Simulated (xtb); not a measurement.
xtb input:

```bash
xtb mol.xyz --gfn 1 --sp --chrg 1 --uhf 0
```
mol.xyz:
```
11

C     -1.54239160     0.14966775    -0.06167306
C     -0.21272039    -0.48333741    -0.22325539
C      0.97966684     0.23859983    -0.65101960
O      0.89446574    -0.05956607     0.82943703
H     -2.08877611    -0.28467441     0.77538915
H     -2.11210549    -0.07007489    -0.97071802
H     -1.48426528     1.23432464     0.03979722
H     -0.16506973    -1.56499507    -0.25622852
H      0.91132549     1.29676390    -0.87149703
H      1.82265005    -0.29118867    -1.07286526
H      0.61318598     0.72679204     1.33631456
```

Task: Predict the final energy.

Result: -14.28740 Eh (GFN1-xTB).
